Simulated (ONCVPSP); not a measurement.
## PBE ONCV dataset for lawrencium (Lr), fully relativistic all-electron reference.

```json
{"Element": "Lr (Z = 103)", "Generator": "ONCVPSP 4.0.1", "Type": "optimised norm-conserving Vanderbilt (ONCV)", "Functional": "PBE", "Relativity": "fully relativistic", "Frozen core": "[Xe] 4f14 5d10", "Valence charge": "25", "Reference configuration": "5f14 6s2 6p6 7s2 7p1", "Partial waves": "6s+7s: rc 2.00 bohr, ncon 4, nbas 7, qcut 5.3 1/bohr, 2 projectors; 6p+7p: rc 2.10 bohr, ncon 4, nbas 8, qcut 7.2 1/bohr, 2 projectors; d scattering state at 0.02 Ha: rc 2.10 bohr, ncon 4, nbas 7, qcut 4.1 1/bohr, 3 projectors, debl 2.3 Ha; 5f: rc 1.15 bohr, ncon 3, nbas 7, qcut 17.5 1/bohr, 1 projector", "Local potential": "polynomial inside 0.95 bohr (lpopt 3, dvloc0 4 Ha)", "Core correction": "Teter function, fcfact 5.25, rcfact 1.75"}
```

Open shells are filled in proportion to 2j + 1.

In the d channel the program set the typed energies aside and used 0.050, 2.350, 4.650 Ha (j = l + 1/2; the other j can differ).

All-electron outer shells of the reference configuration (PBE, scalar-relativistic, ld1.x):

```
shell  level (eV)  outermost node (bohr)  outermost maximum (bohr)
   5d     -160.60                   0.36                      0.64
   6s      -73.69                   0.62                      1.07
   6p      -32.35                   0.72                      1.32
   5f      -14.33                   0.35                      0.76
   7s       -6.57                   1.40                      2.83
   7p       -1.90                   1.84                      4.27
```

What the tests gave:

- Cutoffs needed: 95 Ha and 108 Ha (the cutoffs (Ha) at which the residual kinetic energy of the hardest occupied pseudo-wave falls to 1 and 0.1 mHa per electron)
- Ghost test: ghosts flagged at negative energy: s at -84.5 eV; GHOST(+) flagged for p3/2 at 32.7 eV, p1/2 at 99.3 eV, d5/2 at 248.4 eV, d3/2 at 284.0 eV; a true bound ghost makes a file unfit for plane-wave use
- Configuration tests: 1 of 4 tests not solved or not reliable
- rms error of d²Exc/dni dnj: 4.96 mHa without and 1.90 mHa with the model core

Generation and tests took about 9.6 s on one core of a shared server CPU.
